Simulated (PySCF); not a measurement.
The group X on acetyl-X is varied. All species are isolated molecules in the gas phase. One relaxed conformer stands for each flexible species; it need not be the lowest. Strings in code marks are SMILES. All members: neutral, multiplicity 1. Level: TPSSh-D3(BJ)/def2-TZVP // B3LYP-D3(BJ)/def2-TZVP (PySCF). Delta-SCF ions had no search for a lower state.  The removal energy is E(N − 1 electrons) − E(N electrons) at the parent's geometry; ε(HOMO) is measured against the vacuum level.

```csv
species,−ε(HOMO) (eV),vertical ionisation energy (Delta-SCF) (eV)
`C[C](=O)[GeH3]`,6.11,8.85
`CC(=O)[SiH3]`,6.13,8.96
`CNC(C)=O` (C–N–C–O torsion 0°),6.32,9.34
`CSC(C)=O` (C–S–C–O torsion 0°),6.68,9.38
`BC(C)=O` (H–B–C–O torsion 86°),6.79,withheld
`C#CC(C)=O`,6.95,9.87
`[C-]#[N+]C(C)=O`,7.94,10.82
```

Q: Fit vertical ionisation energy (Delta-SCF) = a + b·x to the 6 complete rows by least squares, with x = −ε(HOMO) in eV. Give a, b and the rms residual, and predict the withheld value.

A: Means of the 6 rows: x̄ = 6.6883, ȳ = 9.5367 eV. Σ(x − x̄)² = 2.4171 and Σ(x − x̄)(y − ȳ) = 2.4864, so b = 1.029 and a = ȳ − b·x̄ = 2.654 eV. The rms residual is 0.106 eV. At x = 6.79 the line gives 9.64 eV. The run for `BC(C)=O` (H–B–C–O torsion 86°) gave 9.70 eV, so the line is off by 0.06 eV, within twice the rms residual.

Codes: PySCF.
